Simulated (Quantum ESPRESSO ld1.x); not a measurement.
Rn2+, configuration [Xe] 4f14 5d9.5 6s2 6p4 7p0.5 (fractional occupations, a model configuration). Calculated with ld1.x of Quantum ESPRESSO 7.5: scalar-relativistic Kohn-Sham, exchange-only LDA, spin-polarised, spherical densities, point nucleus; open shells are filled with parallel spins first.

Normalised radial functions P(r) = r R(r), r in bohr:

r	6p up	7p up
0.0006848	0.0008	0.0003
0.0008101	0.0010	0.0004
0.0009507	0.0013	0.0006
0.001116	0.0017	0.0007
0.00132	0.0022	0.0010
0.001549	0.0029	0.0013
0.001817	0.0038	0.0016
0.00215	0.0049	0.0021
0.002523	0.0064	0.0027
0.002961	0.0082	0.0035
0.003502	0.0107	0.0046
0.00411	0.0138	0.0059
0.004862	0.0179	0.0077
0.005705	0.0228	0.0098
0.006695	0.0289	0.0124
0.00792	0.0368	0.0159
0.009294	0.0460	0.0198
0.01091	0.0568	0.0245
0.0129	0.0700	0.0301
0.01514	0.0839	0.0361
0.01777	0.0987	0.0425
0.02102	0.1138	0.0490
0.02467	0.1262	0.0543
0.02895	0.1340	0.0577
0.03424	0.1341	0.0577
0.04018	0.1229	0.0529
0.04715	0.0976	0.0420
0.05578	0.0540	0.0232
0.06546	-0.0024	-0.0011
0.07682	-0.0676	-0.0292
0.09087	-0.1335	-0.0575
0.1066	-0.1775	-0.0764
0.1261	-0.1849	-0.0795
0.148	-0.1420	-0.0609
0.1737	-0.0500	-0.0212
0.2055	0.0798	0.0348
0.2411	0.1975	0.0853
0.283	0.2639	0.1134
0.3348	0.2391	0.1020
0.3928	0.1172	0.0486
0.461	-0.0709	-0.0330
0.5453	-0.2729	-0.1194
0.64	-0.3945	-0.1690
0.751	-0.3910	-0.1622
0.8884	-0.2369	-0.0882
1.043	0.0194	0.0285
1.223	0.3156	0.1558
1.447	0.5888	0.2578
1.698	0.7529	0.2898
1.993	0.7960	0.2397
2.358	0.7204	0.1021
2.767	0.5708	-0.0832
3.273	0.3870	-0.2876
3.841	0.2316	-0.4433
4.507	0.1191	-0.5246
5.332	0.0494	-0.5126
6.257	0.0174	-0.4203
7.342	0.0048	-0.2880
8.685	0.0009	-0.1570
10.19	0.0001	-0.0707
11.96	0.0000	-0.0251
14.15	0.0000	-0.0063
16.6	0.0000	-0.0012

6p up: eigenvalue -27.441 eV, 4 radial nodes at r = 0.0651, 0.186, 0.436, 1.03 bohr, <r> = 2.19 bohr, 90 % of the charge inside 3.15 bohr. 7p up: eigenvalue -9.287 eV, 5 radial nodes at r = 0.0650, 0.186, 0.434, 1.01, 2.58 bohr, <r> = 5.13 bohr, 90 % of the charge inside 7.22 bohr.

Cost: the run behind this took 1.4 s of wall time on one thread (processor not recorded).
